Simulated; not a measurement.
V(NEt2)Me3 (C7H19NV), relaxed as a doublet with UKS PBE-D4/def2-SVP, starting from the GFN2-xTB geometry. Force threshold 0.03 eV/Å.

Start:

```csv
atom,x (Å),y (Å),z (Å)
V1,0.203,0.651,-0.844
N2,-0.200,-0.424,0.448
C3,0.324,-1.757,0.566
C4,1.413,-1.862,1.644
C5,-1.159,-0.057,1.452
C6,-2.589,-0.382,0.995
H7,0.764,-2.034,-0.400
H8,-0.481,-2.472,0.798
H9,2.205,-1.147,1.429
H10,1.007,-1.645,2.630
H11,1.831,-2.865,1.655
H12,-0.961,-0.572,2.403
H13,-1.078,1.025,1.622
H14,-2.794,0.129,0.053
H15,-2.704,-1.454,0.844
H16,-3.311,-0.057,1.741
C17,0.644,-0.195,-2.620
H18,0.803,0.605,-3.353
H19,-0.184,-0.822,-2.977
H20,1.551,-0.809,-2.601
C21,1.974,1.380,-0.176
H22,2.248,2.215,-0.831
H23,2.780,0.641,-0.226
H24,1.916,1.757,0.850
C25,-0.893,2.296,-1.209
H26,-0.357,2.936,-1.921
H27,-1.094,2.892,-0.312
H28,-1.857,2.026,-1.660
```

```
        step  energy (eV)  largest force component (eV/Å)  SCF passes
           1  -34718.5809                           2.861          40
           2  -34718.8976                           1.178          28
           3  -34718.9405                           0.163          28
4 (rejected)  -34718.9295                           0.306          28
           5  -34718.9501                           0.104          27
           6  -34718.9532                           0.070          27
           7  -34718.9554                           0.058          27
           8  -34718.9565                           0.054          27
           9  -34718.9572                           0.018          28
          10  -34718.9577                           0.015          28
          11  -34718.9583                           0.022          27
          12  -34718.9587                           0.024          28
```

Force components are those of the run's own axes.

End:

```xyz
28

V     0.343    0.755   -0.933
N    -0.243   -0.414    0.338
C     0.234   -1.790    0.426
C     1.227   -2.039    1.568
C    -1.117    0.066    1.405
C    -2.555   -0.461    1.307
H     0.714   -2.044   -0.543
H    -0.632   -2.488    0.519
H     2.105   -1.369    1.475
H     0.770   -1.865    2.563
H     1.585   -3.088    1.547
H    -0.685   -0.187    2.402
H    -1.132    1.177    1.358
H    -3.010   -0.171    0.338
H    -2.594   -1.568    1.385
H    -3.180   -0.048    2.126
C     0.839   -0.123   -2.697
H     1.202    0.635   -3.427
H    -0.011   -0.686   -3.144
H     1.673   -0.833   -2.489
C     2.019    1.527   -0.083
H     2.377    2.272   -0.833
H     2.819    0.771    0.075
H     1.826    2.052    0.878
C    -0.972    2.254   -1.338
H    -0.590    2.847   -2.200
H    -1.017    2.926   -0.452
H    -1.996    1.892   -1.572
```

By distances, no bond broke or formed. The bond that changes most is V1–N2, from 1.73 to 1.82 Å (atoms count from 1).

The force fell under the threshold at step 9, but the optimiser went on. No frequencies were taken in this run, so the end may be a saddle point.

It took 1.8 min on 6 threads of Intel Xeon on a shared host.
